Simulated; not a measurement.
Reactions of C3H6FNO (`CC(F)OC=N`).

Computed with an electronic-structure code on PBE0-D4/def2-TZVP structures; ΔE is electronic, products minus reactants. CCSD(T)/CBS adds triple-zeta CCSD(T) − MP2 to the extrapolated MP2 energy (def2 sets, frozen cores). This one scheme is used for every species. def2 core potentials past Kr. For Ga, Te outer-core shells are correlated without core-valence functions, which leaves a few kJ/mol of doubt a bond. Scalar relativity is left out up to krypton. One conformer a species, not always the lowest.

```csv
reaction,CCSD/CBS(def2) (kJ/mol),CCSD(T)/CBS(def2) (kJ/mol)
`CC(F)OC=N` + `BN` → `BNC(C)F` + `N=CO`,-13,-12
`CC(F)OC=N` + `[SiH3][TeH]` → `N=C[Te][SiH3]` + `CC(O)F`,12,7
`CC(F)OC=N` + `C1N[SiH2]1` → `CN1C[SiH2]1` + `N=COCF`,76,75
`CC(F)OC=N` + `[OH][Ga]([SH])[O][SiH3]` → `C[O][Ga]([SH])[O][SiH3]` + `N=COCF`,110,110
```

Largest T1 diagnostic: 0.014, for `N=CO`.

Wall times of runs on species here: PBE0-D4/def2-TZVP vibrational analysis (9 runs), 9 s to 3.9 min each. They ran on 2 to 4 threads of various Arm Neoverse and Intel Xeon processors (where recorded). Some shared hosts; development build.
